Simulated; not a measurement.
Results of a calculation; reference values are marked as such.
All-electron atom: In in [Kr] 4d10 5s2 5p1. Code: a radial shooting solver on a logarithmic mesh with Libxc functionals. Model: Dirac Kohn-Sham, PBEsol, spin-unpolarised, spherical densities, finite nucleus; open shells fill j = l - 1/2 first; Fermi nuclear charge, rms radius 4.6156 fm.

Radial electron density D(r) = 4 pi r^2 rho(r):

```
   r/bohr * D(r) (the largest magnitude, 77.8, reaches the edge; | marks zero)
 0.001609 | *
  0.00218 |   *
 0.002932 |     *
 0.003973 |         *
 0.005342 |              *
 0.007239 |                      *
 0.009733 |                              *
  0.01319 |                                      *
  0.01774 |                                           *
  0.02404 |                                            *
  0.03257 |                                        *
   0.0438 |                                      *
  0.05936 |                                            *
   0.0798 |                                                      *
   0.1082 |                                                     *
   0.1454 |                                          *
   0.1971 |                                       *
   0.2649 |                                             *
   0.3591 |                                   *
   0.4828 |                 *
   0.6543 |             *
   0.8797 |              *
    1.192 |        *
    1.603 |   *
    2.172 | *
    2.921 |*
    3.958 *
    5.322 *
    7.212 *
    9.697 *
    13.14 *
```

D(r) has 4 maxima, at r = 0.0210, 0.0922, 0.271, 0.806 bohr, and minima at 0.0414, 0.178, 0.594 bohr, inside which lie 2.05, 11.18, 29.01 electrons.

Cost: the run behind this needed 0.13 s of wall time on one thread (processor not recorded).
